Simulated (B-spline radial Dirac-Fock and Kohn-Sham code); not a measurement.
# Elastic scattering of 1.5 keV electrons by atomic dubnium

Calculated with a radial atomic solver, using relativistic (Dirac) partial waves in the static field of the Dirac-Fock atom with Furness-McCarthy exchange, without polarisation or absorption potentials.

```tsv
θ (°)	dσ/dΩ (Å²/sr)	Sherman function
0	69.9	0.000
1	66.1	0.000
2	56.2	0.000
3	43.8	0.000
5	22.8	0.001
7	11.3	0.001
10	4.44	0.000
15	1.33	-0.008
20	0.574	-0.022
25	0.320	-0.021
30	0.208	0.009
40	0.117	0.100
50	0.0652	0.064
60	0.0273	-0.237
70	0.0284	-0.197
80	0.0479	0.093
90	0.0377	0.271
100	0.00644	0.741
110	0.00955	-0.600
120	0.0522	-0.207
130	0.0691	-0.112
140	0.0287	-0.088
150	0.00291	-0.416
160	0.0784	-0.039
170	0.222	-0.015
180	0.296	0.000
```

The total elastic cross section is 2.81 Å², the first transport cross section 0.578 Å² and the second, weighted with (3/2) sin²θ, 0.576 Å². The mean deflection is ⟨1 − cos θ⟩ = 0.205, and 8.6 % of the collisions scatter beyond 90°.

On this grid of angles the cross section has minima near 60°, 100°, 150°, from interference among the few low partial waves with large phase shifts.
